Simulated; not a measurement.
Spin polarisation of the 6p1 shell in the polonium ion Po3+. Start: [Hg] 6p(up 0.5, down 0.5); electrons of 6p are moved from spin down to spin up, other shells keep equal spins. All-electron calculation, non-relativistic Kohn-Sham, PBEsol, spin-polarised, spherical densities, point nucleus. Program: a radial shooting solver on a logarithmic mesh with Libxc functionals.

moment (Bohr magnetons)  E - E(0) (eV)  e(6p up) (eV)  e(6p down) (eV)  6s down minus up (eV)  5d down minus up (eV)  5p down minus up (eV)
0                                0.000        -29.587          -29.587                  0.000                  0.000                  0.000
0.25                            -0.016        -29.709          -29.458                  0.234                  0.038                  0.018
0.5                             -0.063        -29.825          -29.323                  0.468                  0.077                  0.036
0.75                            -0.141        -29.935          -29.180                  0.703                  0.116                  0.054
1                               -0.251        -30.039          -29.031                  0.940                  0.155                  0.072

At moment 1 the spin-polarisation energy is -0.251 eV and the 6p exchange splitting 1.008 eV, that is 1.008 eV per Bohr magneton; E = -I m^2/4 would give I = 1.006 eV.

Cost: 5 timed runs behind this took 0.18 s of wall time each, on one thread (processor not recorded).
